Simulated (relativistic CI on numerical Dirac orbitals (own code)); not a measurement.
Radial Dirac CI calculation of Cf IV: levels, rates and radial parameters.

Command:

```sh
python run_levels.py task.json out
```

Input:

```
atom Cf  Z=98  charge=3  electrons=95
nucleus A=251  rms_radius_fm=5.8435
hamiltonian dirac-coulomb  breit=on  qed=on  c_scale=1
orbitals kli  potential=per-configuration
slater_scale 0.85
correlation p86
mixing on
configurations
  [Rn] 5f9
  [Rn] 5f8 6d
  [Rn] 5f8 7p
  [Xe] 4f14 5d10 5f11 6s2 6p4
  [Rn] 5f7 7s2
end
```

Hardware: one thread of Neoverse-V2, on a shared host. Rates were computed among at most 500 levels.

**Question.** How large is the problem, and how long does it take?

**Answer.** 5534 determinants at the lowest M give 5534 levels; 54 SCF iterations in all; about 7.7 s of CPU and 0.26 GiB at the peak.
